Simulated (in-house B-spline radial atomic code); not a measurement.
Results of a calculation; reference values are marked as such.
## C6 from the polarisability at imaginary frequency: Ra2+

LDA VWN5 linear response of the closed shell [Xe] 4f14 5d10 6s2 6p6, from an all-electron radial atomic-structure program (B-spline basis); scalar-relativistic (spin-free one-electron X2C), finite nucleus, no spin-orbit coupling; shells from n = 4 respond.

The dispersion coefficient of two like species is C6 = (3/π) ∫ α(iu)² du from 0 to ∞.

| u (hartree) | α(iu) (bohr³) |
| --- | --- |
| 0 | 13.61 |
| 0.156 | 13.1 |
| 0.364 | 11.26 |
| 0.624 | 8.597 |
| 1.04 | 5.527 |
| 1.56 | 3.505 |
| 2.34 | 2.114 |
| 3.64 | 1.171 |
| 5.2 | 0.7007 |
| 7.79 | 0.3777 |
| 13 | 0.1686 |
| 26 | 0.05634 |

Q: Fit one oscillator, α(iu) = α(0)/(1 + u²/ω²), through u = 2.34 and estimate C6.

A: From α(0)/α(iu) − 1 = 13.61/2.114 − 1 = 5.4380, ω = u/√5.4380 = 1.0034 hartree (27.3 eV). London's formula gives C6 = (3/4) α(0)² ω = 0.75 × 13.61² × 1.0034 = 139.4 hartree·bohr⁶, and the oscillator holds f = α(0) ω² = 13.70 electrons, of a sum of oscillator strengths of 65.8.

Q: How does that compare with the full integral?

A: The program's quadrature over all excitations gives C6 = 121.5, so the single oscillator is off by +14.7 %. At the last point the fit gives α = 0.0202 against 0.0563: higher excitations, and deeper shells where there are any, keep the true curve higher at large u.

Time and hardware: the calculation behind this took 3.3 s of wall time on one thread of Intel Xeon Platinum 8559C (Emerald Rapids). The host was shared, so the time is rough.
